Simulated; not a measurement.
A geometry optimisation was started from the structure below. HfCl4 (intended: SMILES [Cl][Hf]([Cl])([Cl])[Cl]), every atom displaced at random, sigma 0.40 A.

```xyz
5

Hf     0.4546     0.4723     0.1167
Cl     1.2436    -0.7936    -1.1954
Cl     0.8171     0.2183     1.8721
Cl    -1.1304     1.7491    -1.3034
Cl    -1.3848    -1.6461     0.5100
```
Charge 0, spin multiplicity 1.

Level of theory: B3LYP (VWN5)/def2-TZVP with def2 ECPs, restricted.

After 7 energy evaluations the energy has fallen by 203.1 kcal/mol and the intended bonds are there. The end point (Td): minimum.

Final geometry:
```xyz
5

Hf     0.0000     0.0003     0.0000
Cl     1.6343    -0.8681    -1.4272
Cl     0.9887     0.6379     2.0193
Cl    -0.9999     1.8607    -1.0008
Cl    -1.6230    -1.6308     0.4087
```

Spin–orbit coupling is left out, which matters for heavy atoms. Bonds are judged by distance (1.2 times the sum of covalent radii, 1.32 for bridging hydrogen, 1.5 where pieces are held stiffly; atoms across a flat four-ring of two O, N, S or halogen bridges, and doubly bridged s-block atoms, are not joined).

The first relaxation and Hessian took about 7 core-minutes (a rough figure).
